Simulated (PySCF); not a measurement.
## C₆ coefficients of unlike pairs at UHF

Calculated with PySCF 2.14 from the dipole response of each species, C₆(A,B) = (3/π) ∫ α_A(iu) α_B(iu) du, in atomic units, from isotropic polarisabilities. For ions this is the dispersion term alone; charge-induced terms of lower order in 1/R come first.

```csv
species,configuration,basis,relativity,α (bohr³),C₆ (like pair)
As³⁺,[Ar] 3d10 4s2 (1S),aug-cc-pVTZ-DK (7s6p4d2f),spin-free X2C,7.734,24.06
O⁺,[He] 2s2 2p3 (4S),aug-cc-pVDZ (4s3p2d),none,2.639,5.078
At²⁺,[Xe] 4f14 5d10 6s2 6p3 (4S),"aug-cc-pwCVTZ-DK3 with one added diffuse shell each of s, d, f type (12s10p9d6f1g)",spin-free X2C,15.83,131.7
Sn⁻,[Kr] 4d10 5s2 5p3 (4S),"aug-cc-pVQZ-PP with one added diffuse shell each of s, p, d, f, g type with ECP28MDF (8s8p6d4f3g)",core potential,187.9,3165
```

(1) Estimate C₆ for At²⁺ with O⁺.

No spin-orbit coupling is included, so At²⁺, close to jj coupling, stand for model states.

The other pairs:

| pair | C₆ |
| --- | --- |
| Sn⁻, As³⁺ | 230.7 |
| Sn⁻, At²⁺ | 500.3 |
| Sn⁻, O⁺ | 88.68 |
| At²⁺, As³⁺ | 55.60 |
| O⁺, As³⁺ | 10.53 |

## Answers

(1) The integral gives 25.55. The combination rule 2 C_A C_B / (C_A α_B/α_A + C_B α_A/α_B) gives 25.52 and the geometric mean 25.86.
